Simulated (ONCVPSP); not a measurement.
## Configuration tests for Pa (ONCV)

Pa, optimised norm-conserving Vanderbilt (ONCV), made with ONCVPSP 4.0.1 (PBE, scalar-relativistic). Core [Xe] 4f14 5d10, reference 5f2 6s2 6p6 6d1 7s1 7p1. Waves: 6s+7s: rc 2.15 bohr, ncon 4, nbas 7, qcut 5 1/bohr, 2 projectors; 6p+7p: rc 2.95 bohr, ncon 4, nbas 7, qcut 4.8 1/bohr, 2 projectors; 6d: rc 3.10 bohr, ncon 4, nbas 7, qcut 3.6 1/bohr, 2 projectors, debl 0.7 Ha; 5f: rc 1.30 bohr, ncon 4, nbas 7, qcut 7.8 1/bohr, local. Local part: the f channel. Core correction: none.

Energies are relative to the spin-unpolarised reference configuration 5f2 6s2 6p6 6d1 7s1 7p1; without spin polarisation the order of configurations can differ from experiment.

Problem. Give the all-electron excitation energy and the error of the potential for: 5f2 6s2 6p6 6d1 7s2 7p0; 5f2 6s2 6p6 6d1 7s1 7p0; 5f2 6s2 6p6 6d1 7s0 7p0; 5f3 6s2 6p6 6d1 7s0 7p0.

Solution.

```
  valence configuration  charge  ΔE all-electron (eV)  error AE − PS (meV)
5f2 6s2 6p6 6d1 7s2 7p0       0                -3.091                 +1.4
5f2 6s2 6p6 6d1 7s1 7p0      +1                 3.498                 -2.3
5f2 6s2 6p6 6d1 7s0 7p0      +2                15.323                 -7.0
5f3 6s2 6p6 6d1 7s0 7p0      +1                 5.584                  -22
```

Levels in the configuration 5f2 6s2 6p6 6d1 7s1 7p0:

| level | all-electron (eV) | pseudo (eV) |
| --- | --- | --- |
| 5f | -8.259 | -8.264 |
| 6s | -51.638 | -51.643 |
| 6p | -28.358 | -28.361 |
| 6d | -7.814 | -7.812 |
| 7s | -9.123 | -9.123 |

Note: ghosts flagged at negative energy: s at -436.6 eV, p at -72.9 eV; GHOST(+) flagged for d at 46.9 eV. A true bound ghost makes a file unfit for plane-wave use.

Time and hardware: the ONCVPSP run behind this took 7.3 s of wall time on one thread (processor not recorded).
